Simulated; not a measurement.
Vertical ionisation energy (eV) of eight silicon and germanium compounds: PBE beside PBE0, computed with an electronic-structure code for isolated molecules in the bases named; differences from unrounded values. The eight are the first of their class met in an unordered collection, after screening for sound electronic states; none was chosen by its value. Functionals give these values as differences of separate SCF runs (ΔSCF), EOM-CCSD as a root; each molecule has one DFT geometry for both levels.

```tsv
molecule	basis	PBE0	PBE	difference
Si(Br)(OH)2(NH2) (BrH4NO2Si), SMILES N[Si](O)(O)Br	def2-SVPD	10.05	9.64	-0.42
CH10FNSi3, SMILES C[SiH2][Si@@H](N)[SiH2]F	def2-SVPD	9.34	8.99	-0.35
Si(F)2(Cl)(vinyl) (C2H3ClF2Si), SMILES C=C[Si](F)(F)Cl	def2-SVPD	11.02	10.76	-0.26
ClF2HSeSi, SMILES F[Si](F)(Cl)[SeH]	def2-SVPD	10.28	10.06	-0.22
C2H8N2Si2, SMILES CN[Si@H]1C=N[SiH2]1	def2-SVPD	8.26	7.88	-0.38
C2H8O2Si, SMILES C[C@H](O)[SiH2]O	def2-TZVPD	9.57	9.20	-0.38
N-(methylaminosilyl)ethanamine (C3H12N2Si), SMILES CCN[SiH2]NC	def2-SVPD	8.35	7.94	-0.41
C3H13NSi2, SMILES CCC(N)([SiH3])[SiH3]	def2-SVPD	8.51	8.32	-0.19
```

PBE lies below PBE0 in 8 and above it in 0 of the eight; the mean signed difference is -0.33 and the largest -0.42 eV.
